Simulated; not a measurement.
Input file:

```yaml
crystal:
  periodic: [false, false, false]
  atoms:
    - { symbol: Sn, position_ang: [-0.559658, -0.793572, 0.292742] }
    - { symbol: H, position_ang: [-0.853084, -1.117916, 1.921909] }
    - { symbol: O, position_ang: [1.250545, -0.145608, 0.00529] }
    - { symbol: H, position_ang: [1.762344, -0.607431, -0.64159] }
    - { symbol: O, position_ang: [-1.765294, 0.555089, -0.407205] }
    - { symbol: H, position_ang: [-1.36835, 1.293656, -0.844224] }
    - { symbol: O, position_ang: [-0.768509, -2.379553, -0.80646] }
    - { symbol: H, position_ang: [-1.329965, -2.298256, -1.56216] }
    - { symbol: Si, position_ang: [1.952541, 2.931582, 1.347511] }
    - { symbol: H, position_ang: [3.240741, 2.22402, 1.291626] }
    - { symbol: H, position_ang: [1.436041, 3.164481, -0.012535] }
    - { symbol: H, position_ang: [2.147117, 4.23628, 2.009877] }
    - { symbol: H, position_ang: [0.969131, 2.155628, 2.12462] }
basis:
  gaussian: { orbitals: def2-mTZVP }
hamiltonian:
  xc: hf
neb:
  order_check: false
  images: 5
  f_tol: 0.05
  max_iterations: 60
  final_atoms:
    - { symbol: Sn, position_ang: [0.29539514, 0.67043177, -0.50889911] }
    - { symbol: H, position_ang: [0.15494133, -1.02034369, 3.61126988] }
    - { symbol: O, position_ang: [1.47398792, -0.32333523, -1.70389183] }
    - { symbol: H, position_ang: [1.50417669, -1.26021932, -1.57988681] }
    - { symbol: O, position_ang: [-1.21331322, 1.22541189, -1.61254118] }
    - { symbol: H, position_ang: [-1.21919063, 0.90502071, -2.50228252] }
    - { symbol: O, position_ang: [-0.42505469, -0.64161172, 0.74295593] }
    - { symbol: H, position_ang: [-1.31478352, -0.9207051, 0.58686315] }
    - { symbol: Si, position_ang: [1.47357215, 2.63891196, 0.67899052] }
    - { symbol: H, position_ang: [2.59102793, 2.10218559, 1.47168318] }
    - { symbol: H, position_ang: [1.97374917, 3.57126826, -0.34410079] }
    - { symbol: H, position_ang: [0.50091096, 3.3122249, 1.55393638] }
    - { symbol: H, position_ang: [0.31818078, -1.04084003, 4.32530418] }
  initial_path:
    images:
      - { positions_ang: [[-0.559658, -0.793572, 0.292742], [-0.853084, -1.117916, 1.921909], [1.250545, -0.145608, 0.00529], [1.762344, -0.607431, -0.64159], [-1.765294, 0.555089, -0.407205], [-1.36835, 1.293656, -0.844224], [-0.768509, -2.379553, -0.80646], [-1.329965, -2.298256, -1.56216], [1.952541, 2.931582, 1.347511], [3.240741, 2.22402, 1.291626], [1.436041, 3.164481, -0.012535], [2.147117, 4.23628, 2.009877], [0.969131, 2.155628, 2.12462]] }
      - { positions_ang: [[-0.3680926, -0.52978886, 0.19031791], [-0.5455946, -0.77147051, 1.97239509], [1.4485892, -0.06839174, -0.23390113], [1.90487796, -0.68814103, -0.7184613], [-1.50303998, 0.89899525, -0.46610769], [-1.55670424, 1.30611932, -0.82649463], [-0.80235566, -2.12233935, -0.77216384], [-1.31609629, -2.23783106, -1.02081427], [1.77837827, 2.69718033, 1.20300834], [3.02336296, 2.077616, 1.4223327], [1.58355587, 3.11915364, -0.08231359], [1.61865612, 3.83642803, 1.92827481], [0.84806299, 1.70086998, 2.1233286]] }
      - { positions_ang: [[-0.17652719, -0.26600573, 0.08789383], [-0.2381052, -0.42502501, 2.02288119], [1.6466334, 0.00882453, -0.47309226], [2.04741193, -0.76885107, -0.7953326], [-1.24078596, 1.24290151, -0.52501038], [-1.74505847, 1.31858264, -0.80876526], [-0.83620233, -1.8651257, -0.73786769], [-1.30222758, -2.17740611, -0.47946854], [1.60421555, 2.46277866, 1.05850568], [2.80598491, 1.93121199, 1.5530394], [1.73107074, 3.07382628, -0.15209218], [1.09019523, 3.43657606, 1.84667262], [0.72699497, 1.24611195, 2.1220372]] }
      - { positions_ang: [[0.01503821, -0.00222259, -0.01453026], [0.0693842, -0.07857952, 2.07336728], [1.8446776, 0.08604079, -0.7122834], [2.18994589, -0.8495611, -0.8722039], [-0.97853194, 1.58680776, -0.58391307], [-1.93341271, 1.33104595, -0.79103589], [-0.87004899, -1.60791206, -0.70357153], [-1.28835888, -2.11698117, 0.0618772], [1.43005282, 2.22837699, 0.91400302], [2.58860687, 1.78480799, 1.68374609], [1.87858562, 3.02849893, -0.22187077], [0.56173435, 3.0367241, 1.76507043], [0.60592696, 0.79135393, 2.1207458]] }
      - { positions_ang: [[0.10849052, 0.22199553, -0.17931988], [0.09790325, -0.39250091, 2.58600148], [1.72111438, -0.05041788, -1.04281954], [1.96135616, -0.98644718, -1.10809821], [-1.05679237, 1.46634247, -0.9267891], [-1.69533868, 1.18903754, -1.36145143], [-0.72171756, -1.28581194, -0.22139571], [-1.29716709, -1.71822248, 0.23687252], [1.44455927, 2.36522198, 0.83566552], [2.58941389, 1.89060052, 1.61305846], [1.9103068, 3.20942204, -0.26261411], [0.54145989, 3.1285577, 1.69469241], [0.51001156, 0.18062261, 2.85559859]] }
      - { positions_ang: [[0.20194283, 0.44621365, -0.34410949], [0.12642229, -0.7064223, 3.09863568], [1.59755115, -0.18687656, -1.37335568], [1.73276642, -1.12333325, -1.34399251], [-1.1350528, 1.34587718, -1.26966514], [-1.45726466, 1.04702912, -1.93186698], [-0.57338612, -0.96371183, 0.26078011], [-1.30597531, -1.31946379, 0.41186784], [1.45906571, 2.50206697, 0.75732802], [2.59022091, 1.99639306, 1.54237082], [1.94202799, 3.39034515, -0.30335745], [0.52118542, 3.2203913, 1.6243144], [0.41409617, -0.43010871, 3.59045139]] }
      - { positions_ang: [[0.29539514, 0.67043177, -0.50889911], [0.15494133, -1.02034369, 3.61126988], [1.47398792, -0.32333523, -1.70389183], [1.50417669, -1.26021932, -1.57988681], [-1.21331322, 1.22541189, -1.61254118], [-1.21919063, 0.90502071, -2.50228252], [-0.42505469, -0.64161172, 0.74295593], [-1.31478352, -0.9207051, 0.58686315], [1.47357215, 2.63891196, 0.67899052], [2.59102793, 2.10218559, 1.47168318], [1.97374917, 3.57126826, -0.34410079], [0.50091096, 3.3122249, 1.55393638], [0.31818078, -1.04084003, 4.32530418]] }
```

Run as:

```bash
$ dft run input.yaml --threads 4 --pin off --max-ram 5120MiB --backend cpu --events-out ev --progress --plain --runs-dir out
```

Hardware: 4 threads of Arm Neoverse V2 (shared host).

**Question.** Roughly how long does this run take, and how much memory?

**Answer.** 9.4 min, with a peak of 0.49 GiB, for 52 band iterations.
